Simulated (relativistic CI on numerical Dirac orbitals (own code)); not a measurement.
Sensitivity of the levels of Sg71+ to α and to the nuclear radius

Method of calculation: Dirac-Coulomb-Breit CI, KLI orbitals optimised for each configuration, derivatives by finite differences, unscaled Slater integrals, QED left out (own radial code, finite nucleus).

CI space (outside the closed core [Ar] 3d10): 4s2.4p5, 4s2.4p4.4d, 4s.4p6, 4s2.4p4.4f, 4s.4p5.4d, 4s.4p5.4f. Double excitations out of closed p, d and f shells are left out; levels of such configurations are missing from the list, as are those of other unlisted configurations, and high levels can miss mixing partners.

With x = (α/α₀)² − 1 an excitation energy changes as ω = ω₀ + qx; K = 2q/ω₀ is the relative enhancement. Terms are leading LS components, so labels can repeat. The field-shift factor is F = δν/δ⟨r²⟩ for the transition from the lowest level.

Lowest level 4s2.4p5 2P°_3/2.

| Level | ω₀ (cm⁻¹) | q (cm⁻¹) | K | F (GHz/fm²) |
| --- | --- | --- | --- | --- |
| 4s2.4p4.4d 2D_3/2 | 2186937 | 199100 | 0.182 | 262 |
| 4s2.4p4.4d 4D_5/2 | 2235931 | 209300 | 0.187 | 262 |
| 4s2.4p4.4d 4P_1/2 | 2241809 | 209000 | 0.186 | 227 |
| 4s2.4p4.4d 2F_7/2 | 2249737 | 197300 | 0.175 | 255 |
| 4s2.4p4.4d 2D_3/2 | 2374765 | 209100 | 0.176 | 267 |
| 4s2.4p4.4d 2F_7/2 | 3215183 | 1.272e+06 | 0.791 | 448 |
| 4s2.4p4.4d 4F_9/2 | 3225328 | 1.27e+06 | 0.788 | 445 |
| 4s2.4p4.4d 2P_1/2 | 3300028 | 1.293e+06 | 0.783 | 322 |
| 4s2.4p4.4d 2D_5/2 | 3411369 | 1.278e+06 | 0.749 | 468 |
| 4s2.4p4.4d 2P_3/2 | 3496557 | 1.294e+06 | 0.74 | 451 |
| 4s2.4p4.4d 2D_5/2 | 3543126 | 1.299e+06 | 0.733 | 429 |
| 4s2.4p5 2P°_1/2 | 5435977 | 8.554e+06 | 3.15 | -11000 |
| 4s2.4p4.4f 2F°_5/2 | 5801869 | 1.31e+06 | 0.452 | 610 |

At this charge energies of transitions that change n are usually good to better than 1 %, and those within a shell (Δn = 0) to a few per cent.
